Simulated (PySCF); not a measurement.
Some computed properties have been withheld. Give your best values.

Species: C7H6NO2 (charge -1).
SMILES: `N#C[C@@H]1CC(=O)C=C([O-])C1`

| property | level | value |
| --- | --- | --- |
| point group of the GFN2-xTB geometry | GFN2-xTB | ? |
| rotational constants A, B, C of the GFN2-xTB geometry | GFN2-xTB | ? |
| HOMO energy | PBE0/pcSseg-1 | ? |
| LUMO energy | PBE0/pcSseg-1 | 3.87 eV |
| 13C chemical shifts (computed TMS as zero) by class | GIAO PBE0/pcSseg-1 | ? |
| 1H chemical shifts (computed TMS as zero) by class | GIAO PBE0/pcSseg-1 | ? |
| isotropic shieldings of nuclei other than C and H, by class | GIAO PBE0/pcSseg-1 | ? |

The electronic properties come from PySCF, for the isolated species, density fitting. No diffuse functions stand in pcSseg-1, which bears on an anion's orbital energies.

Give the point group of the GFN2-xTB geometry.

Cs.

The 1H chemical shifts (computed TMS as zero) by class?

4.80 (1 H), 2.47 (1 H), 2.11 (2 H), 1.78 (2 H) ppm.

Give the isotropic shieldings of nuclei other than C and H, by class.

-15 (1 N), -135 (2 O) ppm.

Give the rotational constants A, B, C of the GFN2-xTB geometry.

1.853, 1.127, 0.719 GHz.

What is the HOMO energy?

-1.61 eV.

Give the 13C chemical shifts (computed TMS as zero) by class.

186.9 (2 C), 132.3 (1 C), 101.4 (1 C), 45.6 (2 C), 25.3 (1 C) ppm.

The rotational constants make it an asymmetric top with κ = (2B − A − C)/(A − C) = -0.28, nearer the prolate limit (−1). With B = h/(8π²I), that is 505.379 GHz u Å² over I, the principal moments of inertia are 272.8, 448.2 and 702.4 u Å² (most abundant isotopes).

One conformer stands for the species.

Time and hardware: the PBE0/pcSseg-1 NMR shielding run behind this (16 atoms in its input) took 97 s of wall time on one thread of Intel Xeon at 2.5 GHz, with a peak memory of 0.87 GiB. The host was shared with other jobs, which can slow a run.
